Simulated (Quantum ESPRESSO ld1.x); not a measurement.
Values are calculated unless marked as measured or tabulated.
Po20+, 64 electrons, occupied as [Kr] 4d10 4f14 5s2 5p2. Code: ld1.x of Quantum ESPRESSO 7.5. Model: Dirac Kohn-Sham, BLYP, spin-unpolarised, spherical densities, point nucleus; open shells are shared between the two j in proportion to 2j + 1.

Normalised radial functions P(r) = r R(r) (large component), r in bohr:

| r | 4d5/2 |
|---|---|
| 0.0005975 | 0.0000 |
| 0.0006845 | 0.0000 |
| 0.000778 | 0.0000 |
| 0.0008913 | 0.0000 |
| 0.001013 | 0.0000 |
| 0.001161 | 0.0000 |
| 0.00133 | 0.0000 |
| 0.001511 | 0.0001 |
| 0.001731 | 0.0001 |
| 0.001968 | 0.0001 |
| 0.002255 | 0.0002 |
| 0.002583 | 0.0003 |
| 0.002936 | 0.0005 |
| 0.003363 | 0.0007 |
| 0.003823 | 0.0010 |
| 0.00438 | 0.0015 |
| 0.005018 | 0.0021 |
| 0.005703 | 0.0030 |
| 0.006533 | 0.0044 |
| 0.007426 | 0.0063 |
| 0.008507 | 0.0091 |
| 0.009747 | 0.0131 |
| 0.01108 | 0.0184 |
| 0.01269 | 0.0263 |
| 0.01442 | 0.0366 |
| 0.01653 | 0.0515 |
| 0.01893 | 0.0719 |
| 0.02152 | 0.0977 |
| 0.02465 | 0.1339 |
| 0.02802 | 0.1782 |
| 0.0321 | 0.2381 |
| 0.03678 | 0.3133 |
| 0.0418 | 0.3989 |
| 0.04789 | 0.5053 |
| 0.05487 | 0.6247 |
| 0.06236 | 0.7434 |
| 0.07145 | 0.8657 |
| 0.0812 | 0.9634 |
| 0.09303 | 1.0289 |
| 0.1066 | 1.0316 |
| 0.1211 | 0.9551 |
| 0.1388 | 0.7722 |
| 0.1577 | 0.4982 |
| 0.1807 | 0.1088 |
| 0.207 | -0.3505 |
| 0.2353 | -0.8001 |
| 0.2696 | -1.2342 |
| 0.3064 | -1.5450 |
| 0.3511 | -1.7245 |
| 0.4022 | -1.7300 |
| 0.4571 | -1.5899 |
| 0.5237 | -1.3288 |
| 0.5952 | -1.0302 |
| 0.6819 | -0.7140 |
| 0.7813 | -0.4442 |
| 0.888 | -0.2547 |
| 1.017 | -0.1236 |
| 1.156 | -0.0544 |
| 1.325 | -0.0193 |
| 1.518 | -0.0056 |
| 1.725 | -0.0014 |
| 1.976 | -0.0003 |
| 2.246 | 0.0000 |
| 2.573 | 0.0000 |

4d5/2: eigenvalue -896.38 eV, 1 radial node at r = 0.187 bohr, <r> = 0.414 bohr, 90 % of the charge inside 0.613 bohr.

Timing: the run behind this took 1.2 s of wall time on one thread (processor not recorded).
